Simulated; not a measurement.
The numbers below are computed, except where a source is named.
Valence configurations of the mendelevium ion Md+ (all share [Rn]). Code: a radial shooting solver on a logarithmic mesh with Libxc functionals. Model: scalar-relativistic Kohn-Sham, PBE, spin-polarised, spherical densities, point nucleus; open shells are filled with parallel spins first (spin-orbit coupling, left out, can overturn this in heavy ions). Energies are relative to 5f13 7s1; eigenvalues in eV for spin up.

| valence | E (eV) | moment (Bohr magnetons) | e(5f) | e(6d) | e(7p) | e(7s) |
|---|---|---|---|---|---|---|
| 5f14 | -0.327 | 0 | -6.969 | - | - | - |
| 5f13 7s1 | 0.000 | 2 | -12.588 | - | - | -10.032 |
| 5f13 7s0.5 7p0.5 | 2.324 | 2 | -13.522 | - | -5.877 | -10.555 |
| 5f13 6d1 | 3.636 | 2 | -11.779 | -5.944 | - | - |
| 5f13 7p1 | 4.658 | 2 | -14.433 | - | -6.378 | - |
| 5f12 7s2 | 4.688 | 2 | -18.996 | - | - | -11.248 |
| 5f12 6d1 7s1 | 6.958 | 4 | -17.677 | -8.043 | - | -11.194 |
| 5f12 7s1 7p1 | 9.395 | 4 | -20.727 | - | -7.206 | -12.779 |
| 5f11 6d1 7s2 | 15.572 | 4 | -24.290 | -10.040 | - | -12.279 |
| 5f11 7s2 7p1 | 19.599 | 4 | -27.641 | - | -7.760 | -13.972 |

NIST lists [Rn] 5f13 7s1 as the ground configuration; this level of theory puts 5f14 lower, by 0.327 eV. The energies are those of spherical high-spin densities, not of single terms.

Timing: 10 timed runs behind this needed 0.43 to 0.46 s of wall time each (median 0.45 s), on one thread (processor not recorded).
